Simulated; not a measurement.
Gas-phase electronic energies from the program, PBE0-D4/def2-TZVP geometries. CCSD(T)/CBS is the MP2 limit (def2-TZVPP, def2-QZVPP) plus CCSD(T) − MP2 in def2-TZVPP, frozen cores. Functionals use def2-TZVPP. B3LYP here is the variant with VWN-RPA as its local correlation; programs differ in this. One conformer a species, not always the lowest.

`BC(F)[SiH2][SiH3]` + `B[SiH2]N` → `B[SiH2]N[SiH3]` + `BC(F)[SiH3]`  (cleavage of the Si–Si bond)

Question: Is it downhill or uphill in electronic energy at CCSD(T)/CBS, and by how much? (An estimate is asked.)

Answer: The calculation gave: Downhill: ΔE = -53.5 kJ/mol.

Question: What do these levels give: r2SCAN-D4, B3LYP-D4, ωB97X-V, B2PLYP, PBE0, B3LYP, HF/def2-TZVPP, SCS-MP2/def2-TZVPP, CCSD/def2-TZVPP, CCSD(T)/def2-TZVPP, MP2/CBS(def2), CCSD/CBS(def2)? (An estimate is asked.)

Answer: The calculation gave: r2SCAN-D4 -44.7, B3LYP-D4 -52.4, ωB97X-V -51.5, B2PLYP -56.9, PBE0 -38.1, B3LYP -52.7, HF/def2-TZVPP -76.0, SCS-MP2/def2-TZVPP -65.2, CCSD/def2-TZVPP -57.3, CCSD(T)/def2-TZVPP -54.1, MP2/CBS(def2) -60.3, CCSD/CBS(def2) -56.6 kJ/mol.

Largest T1 diagnostic among the species: 0.014.

In def2-TZVPP, CCSD(T) changes the Hartree–Fock value by +21.8 kJ/mol (the triples alone add +3.1 kJ/mol) and MP2 changes it by +15.0 kJ/mol. From PBE to PBE0 (25 % exact exchange), in def2-TZVPP and without D4, ΔE moves by −7.3 kJ/mol.

Wall times of runs on species here (9 to 13 atoms): PBE0-D4/def2-TZVPP single point (4 runs), 2.5 to 3.3 s each; B3LYP-D4/def2-TZVPP single point (4 runs), 3.2 to 5.5 s each; PBE0-D4/def2-TZVP relaxation (4 runs), 23 s to 1.9 min each; PBE0-D4/def2-TZVP vibrational analysis (3 runs), 73 s to 2.2 min each. They ran on 2 to 4 threads of Arm Neoverse V1 or Intel Xeon Platinum 8488C (where recorded). Some hosts were shared, and the program was a development build.
